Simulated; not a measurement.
A made-up structure of CHBF₂, closed shell:

| atom | x (Å) | y (Å) | z (Å) |
| --- | --- | --- | --- |
| F1 | -0.4026 | -1.0621 | 2.0948 |
| B2 | -0.1800 | -0.4230 | 0.8295 |
| C3 | 0.1570 | 0.2738 | -0.5269 |
| F4 | -0.8750 | 0.6567 | -1.5725 |
| H5 | 1.3006 | 0.5546 | -0.8248 |

It is relaxed with PBE-D4/def2-SVP and then PBE0-D4/def2-TZVP. Atoms count as bonded within 1.22 times the sum of their covalent radii (H–H: 0.88 Å). The end point is not checked to be a true minimum.

Does its bonding change? (A judgement: the text doesn't fix the answer.)

The calculation gives: No: no bond forms or breaks.

Where it ends: The first stage lowers the energy by 1.36 eV in 7 steps. It ends as CHBF₂ ([F][B][CH][F]):
F1  (-0.360, -0.948, 1.870)
B2  (-0.161, -0.378, 0.741)
C3  (0.140, 0.244, -0.470)
F4  (-0.781, 0.586, -1.404)
H5  (1.161, 0.495, -0.736)
(Å)

Labels in which every atom is bracketed show which atoms are joined, not bond orders.

For scale, one of the runs: PBE0-D4/def2-TZVP relaxation, 130 basis functions, launched by `dft run in.yaml --threads 2 --pin off --events-out ev --progress --plain --max-ram 4352MiB`. Hardware: 2 CPU threads of an Intel Xeon Platinum 8488C, shared host. Wall time about 11 s.
